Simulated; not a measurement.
Input (B3LYP-D3(BJ)/def2-TZVP) for BaF2 as a triplet, an excited state (the ground state is a closed-shell singlet). The relaxation starts from a linear geometry and no frequencies are computed, so its end point need not be a minimum:

Input:
```yaml
crystal:
  periodic: [false, false, false]
  atoms:
    - {symbol: Ba, position_ang: [0.00509435, 0.00432451, -0.01291867]}
    - {symbol: F, position_ang: [-0.26040011, 1.52431959, -1.38649296]}
    - {symbol: F, position_ang: [0.26771771, -1.51313796, 1.36397583]}
basis:
  gaussian:
    orbitals: def2-TZVP
hamiltonian:
  xc: b3lyp
  dispersion: d3bj
magnetization: {spin_polarized: true, initial_magnetization: 2}
relax: {f_tol: 0.002, max_steps: 150}
```

End of the output:

```
relax step   2: F+E_penalty+E_count = -6129.17480861 eV  Δ(F+E_penalty+E_count) = -3.989e-1 eV  max|allowed force component| = 4.251e-1 eV/Å  Δτ_max = 0.1470 Å  (47 SCF iters, accepted)
these checks for a lower state are left out or cut short: starts, cluster_reference, orbital_swaps, neighbouring_geometries, increment
integrals: 0.02 GiB planned
599 factors; their error is unknown
mean field: 0.32 GiB planned
mean field evaluation 32: about -6129.1459 eV, gradient 1.8e-3 eV
mean field -6129.16984997 eV, -225.2428374860 hartree, gradient 1.4e-5 eV, S^2 2.007588; 0 other end points of the search recorded, 0 dependent functions left out
the calculation of the forces begins
reference -6129.17009002 eV, -225.2428463074 hartree; 15, 13 occupied and 87, 89 virtual orbitals, 599 factors
relax step   3: F+E_penalty+E_count = -6129.21760277 eV  Δ(F+E_penalty+E_count) = -4.279e-2 eV  max|allowed force component| = 4.087e-2 eV/Å  Δτ_max = 0.0704 Å  (50 SCF iters, accepted)
these checks for a lower state are left out or cut short: starts, cluster_reference, orbital_swaps, neighbouring_geometries, increment
integrals: 0.02 GiB planned
599 factors; their error is unknown
mean field: 0.32 GiB planned
mean field -6129.17037139 eV, -225.2428566477 hartree, gradient 1.4e-5 eV, S^2 2.007680; 0 other end points of the search recorded, 0 dependent functions left out
the calculation of the forces begins
reference -6129.17061204 eV, -225.2428654916 hartree; 15, 13 occupied and 87, 89 virtual orbitals, 599 factors
relax step   4: F+E_penalty+E_count = -6129.21809261 eV  Δ(F+E_penalty+E_count) = -4.898e-4 eV  max|allowed force component| = 4.843e-4 eV/Å  Δτ_max = 0.0090 Å  (47 SCF iters, accepted)
integrals: 0.02 GiB planned
599 factors; their error is unknown
mean field: 0.32 GiB planned
mean field evaluation 64: about -6129.1704 eV, gradient 1.5e-4 eV
mean field -6129.17037139 eV, -225.2428566477 hartree, gradient 1.3e-5 eV, S^2 2.007680; 7 other end points of the search recorded, 0 dependent functions left out
the calculation of the forces begins
reference -6129.17061204 eV, -225.2428654916 hartree; 15, 13 occupied and 87, 89 virtual orbitals, 599 factors
Total energy: -6129.21833326 eV, -225.2446192141 hartree
Atom 0 at     0.004260     0.005061    -0.011955 Å, force    -0.000083     0.000073     0.000095 eV/Å
Atom 1 at    -0.288920     1.690381    -1.537680 Å, force     0.000119    -0.000484     0.000358 eV/Å
Atom 2 at     0.297072    -1.679936     1.514199 Å, force    -0.000037     0.000411    -0.000453 eV/Å
Dipole moment:    -0.000004     0.000004     0.000005 e Å
```
